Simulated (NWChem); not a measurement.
System: GaH₃SCl₂; SMILES of its parts S.[GaH]([Cl])[Cl]

NWChem printed, in part:

```
             Northwest Computational Chemistry Package (NWChem) 7.3.0
             --------------------------------------------------------

 C1  symmetry detected

                             Geometry "geometry" -> ""
                             -------------------------

 Output coordinates in angstroms (scale by  1.889725989 to convert to a.u.)

  No.       Tag          Charge          X              Y              Z
 ---- ---------------- ---------- -------------- -------------- --------------
    1 Ga                  31.0000    -0.11682096    -0.29663416     0.51694070
    2 H                    1.0000    -0.01039377    -0.06184442     2.04140189
    3 Cl                  17.0000     1.15491100    -1.66609743    -0.41967976
    4 Cl                  17.0000    -1.97817081     0.05844910    -0.40130205
    5 S                   16.0000     1.05280904     2.01505287    -0.15923538
    6 H                    1.0000     0.90080993     1.69549381    -1.44601628
    7 H                    1.0000    -0.11849405     2.65118521    -0.11609075

 Effective nuclear repulsion energy (a.u.)     538.5438766124

                                Z-matrix (autoz)
                                --------

 Units are Angstrom for bonds and degrees for angles

      Type          Name      I     J     K     L     M      Value
      ----------- --------  ----- ----- ----- ----- ----- ----------
    1 Stretch                  1     2                       1.54610
    2 Stretch                  1     3                       2.09045
    3 Stretch                  1     4                       2.10568
    4 Stretch                  1     5                       2.67753
    5 Stretch                  5     6                       1.33455
    6 Stretch                  5     7                       1.33360
    7 Bend                     1     5     6                89.25578
    8 Bend                     1     5     7                91.14534
    9 Bend                     2     1     3               119.95914
   10 Bend                     2     1     4               117.72419
   11 Bend                     2     1     5                95.03837
   12 Bend                     3     1     4               116.92674
   13 Bend                     3     1     5               100.76015
   14 Bend                     4     1     5                97.49434
   15 Bend                     6     5     7                92.60089
   16 Torsion                  2     1     5     6        -179.96054
   17 Torsion                  2     1     5     7         -87.37381
   18 Torsion                  3     1     5     6          58.23337
   19 Torsion                  3     1     5     7         150.82010
   20 Torsion                  4     1     5     6         -61.10243
   21 Torsion                  4     1     5     7          31.48430

  pbe96 is a nonlocal functional; adding pw91lda local functional.

                           NWChem Geometry Optimization
                           ----------------------------

 maximum gradient threshold         (gmax) =   0.000450
 rms gradient threshold             (grms) =   0.000300
 maximum cartesian step threshold   (xmax) =   0.001800
 rms cartesian step threshold       (xrms) =   0.001200
 fixed trust radius                (trust) =   0.300000
 source of zmatrix                         =   autoz

          -------------------
          Energy Minimization
          -------------------

 Using diagonal initial Hessian
 Scaling for Hessian diagonals: bonds = 1.00  angles = 0.25  torsions = 0.10

          --------
          Step   0

                                 NWChem DFT Module
                                 -----------------

 Summary of "ao basis" -> "ao basis" (spherical)
 ------------------------------------------------------------------------------
       Tag                 Description            Shells   Functions and Types
 ---------------- ------------------------------  ------  ---------------------
 Ga                         def2-svp                12       32   5s4p3d
 H                          def2-svp                 3        5   2s1p
 Cl                         def2-svp                 8       18   4s3p1d
 S                          def2-svp                 8       18   4s3p1d

[...]

      ----------------------
      Optimization converged
      ----------------------

  Step       Energy      Delta E   Gmax     Grms     Xrms     Xmax
  ---- ---------------- -------- -------- -------- -------- --------
@   15   -3243.86448499 -1.4D-07  0.00004  0.00002  0.00073  0.00142
                                     ok       ok       ok       ok

                                Z-matrix (autoz)
                                --------

 Units are Angstrom for bonds and degrees for angles

      Type          Name      I     J     K     L     M      Value     Gradient
      ----------- --------  ----- ----- ----- ----- ----- ---------- ----------
    1 Stretch                  1     2                       1.56088    0.00004
    2 Stretch                  1     3                       2.19430   -0.00004
    3 Stretch                  1     4                       2.19444    0.00003
    4 Stretch                  1     5                       2.62923    0.00001
    5 Stretch                  5     6                       1.36602    0.00002
    6 Stretch                  5     7                       1.36598    0.00000
    7 Bend                     1     5     6                86.38733   -0.00000
    8 Bend                     1     5     7                86.42840    0.00001
    9 Bend                     2     1     3               120.81975   -0.00000
   10 Bend                     2     1     4               120.86880    0.00001
   11 Bend                     2     1     5               105.32110   -0.00000
   12 Bend                     3     1     4               112.29948   -0.00000
   13 Bend                     3     1     5                94.26508   -0.00001
   14 Bend                     4     1     5                94.28270   -0.00000
   15 Bend                     6     5     7                92.48341    0.00000
   16 Torsion                  2     1     5     6         133.62659   -0.00001
   17 Torsion                  2     1     5     7        -133.65418   -0.00000
   18 Torsion                  3     1     5     6          10.04491   -0.00000
   19 Torsion                  3     1     5     7         102.76414    0.00000
   20 Torsion                  4     1     5     6        -102.73248    0.00000
   21 Torsion                  4     1     5     7         -10.01325    0.00001

                         Geometry "geometry" -> "geometry"
                         ---------------------------------

 Output coordinates in angstroms (scale by  1.889725989 to convert to a.u.)

[...]

 Rotational Constants
 --------------------
 A=   0.063200 cm-1  (  0.090928 K)
 B=   0.059131 cm-1  (  0.085074 K)
 C=   0.037451 cm-1  (  0.053883 K)

 Temperature                      =   298.15K
 frequency scaling parameter      =   1.0000

 Zero-Point correction to Energy  =   16.678 kcal/mol  (  0.026578 au)
 Thermal correction to Energy     =   21.618 kcal/mol  (  0.034450 au)
 Thermal correction to Enthalpy   =   22.210 kcal/mol  (  0.035394 au)

 Total Entropy                    =   90.243 cal/mol-K
   - Translational                =   41.348 cal/mol-K (mol. weight = 173.8589)
   - Rotational                   =   28.822 cal/mol-K (symmetry #  =        1)
   - Vibrational                  =   20.073 cal/mol-K

 Cv (constant volume heat capacity) =   23.937 cal/mol-K
   - Translational                  =    2.979 cal/mol-K
   - Rotational                     =    2.979 cal/mol-K
   - Vibrational                    =   17.978 cal/mol-K

[normal modes left out]

 ----------------------------------------------------------------------------
 Normal Eigenvalue ||           Projected Infra Red Intensities
  Mode   [cm**-1]  || [atomic units] [(debye/angs)**2] [(KM/mol)] [arbitrary]
 ------ ---------- || -------------- ----------------- ---------- -----------
    1       -0.000 ||    0.000575           0.013         0.560       0.216
    2        0.000 ||    0.000188           0.004         0.183       0.070
    3        0.000 ||    0.000289           0.007         0.281       0.108
    4        0.000 ||    0.000231           0.005         0.225       0.087
    5        0.000 ||    0.000601           0.014         0.586       0.225
    6        0.000 ||    0.001239           0.029         1.208       0.465
    7       82.715 ||    0.000720           0.017         0.702       0.270
    8      115.641 ||    0.011481           0.265        11.192       4.305
    9      130.311 ||    0.010615           0.245        10.348       3.980
   10      141.432 ||    0.015730           0.363        15.334       5.898
   11      176.306 ||    0.024289           0.560        23.678       9.107
   12      362.982 ||    0.020013           0.462        19.510       7.504
   13      380.713 ||    0.071342           1.646        69.548      26.751
   14      408.108 ||    0.034012           0.785        33.157      12.753
   15      450.656 ||    0.009050           0.209         8.822       3.393
   16      526.965 ||    0.135867           3.135       132.449      50.944
   17      588.371 ||    0.084631           1.953        82.503      31.733
   18     1138.719 ||    0.000049           0.001         0.047       0.018
   19     1977.976 ||    0.110395           2.547       107.618      41.394
   20     2584.778 ||    0.011854           0.273        11.556       4.445
   21     2606.241 ||    0.016891           0.390        16.466       6.333
 ----------------------------------------------------------------------------
```

Level: PBE-D3(BJ)/def2-SVP. 

**Question.** Which NWChem input produces such a log?

**Answer.** Several could match; the one computed here: the input that was run:
```
start job
memory heap 200 mb stack 900 mb global 1100 mb
geometry units angstroms
  Ga     0.509940    -0.067199    -0.245673
  H      1.449700    -1.136470    -0.848952
  Cl     0.992604     0.839144     1.575197
  Cl    -0.693972     1.039547    -1.572167
  S     -1.357750    -1.815036     0.545494
  H     -2.078268    -0.800371     1.027506
  H     -1.956637    -1.754588    -0.644530
end
basis spherical
  * library def2-svp
end
dft
  xc xpbe96 cpbe96
  disp vdw 4
  iterations 150
end
driver
  maxiter 120
end
task dft optimize
task dft freq
```
